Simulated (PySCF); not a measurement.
**Cf⁵⁷⁺ (californium, charge +57) across methods**

[Kr] 4d5, high-spin 6S determinant. Calculation: PySCF 2.14, in an even-tempered Gaussian basis (18 s from 8.3 bohr⁻², ratio 2.5; 14 p from 11 bohr⁻², ratio 2.5; 8 d from 11 bohr⁻², ratio 2.5; 4 f from 48 bohr⁻², ratio 2.7; 3 g from 72 bohr⁻², ratio 2.7); the spin-free X2C one-electron Hamiltonian (Gaussian nucleus).

| method | E (hartree) | mean ε 4p α (eV) | mean ε 4p β (eV) | mean ε 4d α (eV) | Σ⟨r²⟩ (bohr²) | ⟨S²⟩ |
| --- | --- | --- | --- | --- | --- | --- |
| UHF | -30436.30602 | -4079.0 | -4028.5 | -3631.0 | 1.565 | 8.750 |
| PBE | -30442.74 | -4009.2 | -3989.6 | -3588.3 | 1.564 | 8.750 |
| r2SCAN | -30441.73 | -4019.3 | -3992.8 | -3592.0 | 1.565 | 8.750 |
| PBE0 | -30441.73 | -4027.1 | -4000.0 | -3599.5 | 1.564 | 8.750 |

Q: Estimate the same row for LDA.

A: E (hartree) = -30423.07; mean ε 4p α (eV) = -4007.4; mean ε 4p β (eV) = -3989.5; mean ε 4d α (eV) = -3587.5; Σ⟨r²⟩ (bohr²) = 1.565; ⟨S²⟩ = 8.750.

Spin-orbit coupling, which splits the p, d and f shells strongly at this Z, is absent. Spin-orbit coupling is strong in this species (close to jj coupling), so the high-spin LS determinant is a model state, not a physical level.
